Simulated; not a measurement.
Reading a saddle point

A first-order saddle point of GaSiH7O, closed shell, PBE0-D4/def2-TZVP, with one imaginary mode of 1315i cm⁻¹:

Ga1  (-0.444, -1.283, 0.099)
Si2  (1.053, 0.917, -0.347)
H3  (-1.052, -1.635, -1.294)
H4  (0.420, -2.128, 1.076)
H5  (-0.524, 0.545, 0.501)
O6  (-1.570, -0.019, 1.079)
H7  (0.684, 1.962, -1.341)
H8  (1.928, 1.508, 0.699)
H9  (1.875, -0.099, -1.082)
H10  (-2.371, 0.232, 0.609)
(Å)

Program: an electronic-structure code. Basis: def2-TZVPP and def2-QZVPP. Cores are frozen in the correlated methods. Filled d shells of the heavier atoms are correlated. The def2 sets are not built for correlating such inner shells, so the correlated values are less sure here. Extrapolation: Hartree–Fock as exp(−7.88 √X), correlation as X^−2.97.

**Question.** Which contacts change along the imaginary mode, and what lies on either side? (Judge from chemistry; the calculation decides.)

**Answer.** The calculation gives: The step is GaSiH₅ ([SiH3][GaH2]) + H₂O → GaH₃O ([OH][GaH2]) + SiH₄, with the molecules in contact on both sides. Shortening one way: Ga1–O6, Si2–H5; lengthening the same way: Ga1–Si2, H5–O6.
| pair | one side (Å) | saddle (Å) | other side (Å) |
| --- | --- | --- | --- |
| Ga1–O6 | 2.20 | 1.96 | 1.79 |
| Si2–H5 | 2.99 | 1.83 | 1.50 |
| Ga1–Si2 | 2.42 | 2.70 | 3.38 |
| H5–O6 | 0.96 | 1.32 | 2.93 |

**Question.** Which side is lower, and how far does the saddle lie above each? (Judge from chemistry; the value comes from the calculation.)

**Answer.** By the calculation: The side with Ga1–O6, Si2–H5 short is lower by 0.041 eV; the saddle lies 1.395 eV above it and 1.354 eV above the other (CCSD(T) at an estimated basis limit (MP2 extrapolated from triple and quadruple zeta, plus CCSD(T) − MP2 in triple zeta); electronic energies).

T1 diagnostic: at most 0.015. The end structure is not quite a true minimum (one mode of 56i cm⁻¹).

Labels in which every atom is bracketed show which atoms are joined, not bond orders.

For scale, one of the runs: CCSD(T)/def2-TZVPP, 219 basis functions, launched by `dft run in.yaml --threads 4 --pin off --events-out ev --progress --plain --max-ram 9574MiB`. Time: 89 s of wall clock on 4 CPU threads of an Intel Xeon; the host was shared. Peak host memory: 3.2 GiB.
